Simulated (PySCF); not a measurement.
C2H (SMILES [C-]#C), charge -1, singlet, geometry from GFN2-xTB; HF/def2-SVPD, IEF-PCM(dichloromethane) run with PySCF.

The PySCF input:
```python
from pyscf import gto, scf, solvent

mol = gto.Mole()
mol.atom = '''
    C    -0.000000   -0.000000   -0.479965
    C     0.000000    0.000000    0.746059
    H    -0.000000   -0.000000   -1.596566
'''
mol.basis = 'def2-svpd'
mol.charge = -1
mol.spin = 0
mol.verbose = 4
mol.build()

mf = scf.RHF(mol)
mf = mf.PCM()
mf.with_solvent.method = 'IEF-PCM'
mf.with_solvent.eps = 8.93
mf.with_solvent.vdw_scale = 1.4
mf.kernel()
```

It wrote (shortened):

```
PySCF version 2.14.0

[INPUT] verbose = 4
[INPUT] num. atoms = 3
[INPUT] num. electrons = 14
[INPUT] charge = -1
[INPUT] spin (= nelec alpha-beta = 2S) = 0
[INPUT] symmetry False subgroup None
[INPUT] Mole.unit = angstrom
[INPUT] Symbol           X                Y                Z      unit          X                Y                Z       unit  Magmom
[INPUT]  1 C      0.000000000000   0.000000000000  -0.479965000000 AA    0.000000000000   0.000000000000  -0.907002399377 Bohr   0.0
[INPUT]  2 C      0.000000000000   0.000000000000   0.746059000000 AA    0.000000000000   0.000000000000   1.409847182767 Bohr   0.0
[INPUT]  3 H      0.000000000000   0.000000000000  -1.596566000000 AA    0.000000000000   0.000000000000  -3.017072479792 Bohr   0.0

nuclear repulsion = 19.7371931732209
number of shells = 20
number of NR pGTOs = 70
number of NR cGTOs = 48
basis = def2-svpd
ecp = {}

******** <class 'pyscf.solvent._attach_solvent.PCMRHF'> ********
method = PCMRHF
initial guess = minao
damping factor = 0
level_shift factor = 0
DIIS = <class 'pyscf.scf.diis.CDIIS'>
diis_start_cycle = 1
diis_space = 8
diis_damp = 0
SCF conv_tol = 1e-09
SCF conv_tol_grad = None
SCF max_cycles = 50
direct_scf = True
direct_scf_tol = 1e-13
******** <class 'pyscf.solvent.pcm.PCM'> (In testing) ********

WARN: PCM is an experimental feature. It is still in testing.
Features and APIs may be changed in the future.

lebedev_order = 29 (302 grids per sphere)
eps = 8.93
frozen = False
Set gradient conv threshold to 3.16228e-05
Initial guess from minao.
PCM E_diel = -1.4441056330333e-05
Solvent Energy = -1.4441056330333e-05
init E= -76.1202945782328
  HOMO = -0.283886981112453  LUMO = 0.108417749550319  gap/eV = 10.67516
PCM E_diel = -0.0977003929668917
Solvent Energy = -0.0977003929668917
cycle= 1 E= -76.1864757487228  delta_E= -0.0662  |g|= 0.336  |ddm|=  2.1
  HOMO = -0.240804011783677  LUMO = 0.136931553962625  gap/eV = 10.27871
PCM E_diel = -0.0910294927814197
Solvent Energy = -0.0910294927814197
cycle= 2 E= -76.2241019575945  delta_E= -0.0376  |g|= 0.171  |ddm|= 1.03
  HOMO = -0.291659413839357  LUMO = 0.136684593461459  gap/eV = 11.65583
PCM E_diel = -0.0936829896459147
Solvent Energy = -0.0936829896459147
cycle= 3 E= -76.2325613316068  delta_E= -0.00846  |g|= 0.0428  |ddm|= 0.233
  HOMO = -0.29931836496263  LUMO = 0.135590636303218  gap/eV = 11.83448
PCM E_diel = -0.0932848432337277
Solvent Energy = -0.0932848432337277
cycle= 4 E= -76.233470776822  delta_E= -0.000909  |g|= 0.0186  |ddm|= 0.154
  HOMO = -0.295546499474357  LUMO = 0.135906756179748  gap/eV = 11.74044
PCM E_diel = -0.0934783040368532
Solvent Energy = -0.0934783040368532
cycle= 5 E= -76.2335915870249  delta_E= -0.000121  |g|= 0.00288  |ddm|= 0.043
  HOMO = -0.295632244231118  LUMO = 0.135840907867616  gap/eV = 11.74098
PCM E_diel = -0.0935361496131238
Solvent Energy = -0.0935361496131238
cycle= 6 E= -76.2335987009925  delta_E= -7.11e-06  |g|= 0.000635  |ddm|= 0.0167
  HOMO = -0.295647624886506  LUMO = 0.135835963073886  gap/eV = 11.74127
PCM E_diel = -0.0935497887926197
Solvent Energy = -0.0935497887926197
cycle= 7 E= -76.2335989260732  delta_E= -2.25e-07  |g|= 8.74e-05  |ddm|= 0.00308
  HOMO = -0.295651919644609  LUMO = 0.135833993787912  gap/eV = 11.74133
PCM E_diel = -0.093551346776229
Solvent Energy = -0.093551346776229
cycle= 8 E= -76.2335989305666  delta_E= -4.49e-09  |g|= 1.25e-05  |ddm|= 0.00031
  HOMO = -0.295654483422151  LUMO = 0.13583337365184  gap/eV = 11.74138
PCM E_diel = -0.0935515382651087
Solvent Energy = -0.0935515382651087
cycle= 9 E= -76.2335989306738  delta_E= -1.07e-10  |g|= 2.89e-06  |ddm|= 5.86e-05
  HOMO = -0.295654678910899  LUMO = 0.135833284733978  gap/eV = 11.74139
PCM E_diel = -0.0935515931464136
Solvent Energy = -0.0935515931464136
Extra cycle  E= -76.2335989306797  delta_E= -5.88e-12  |g|= 1.25e-06  |ddm|= 1.17e-05
converged SCF energy = -76.2335989306797
```
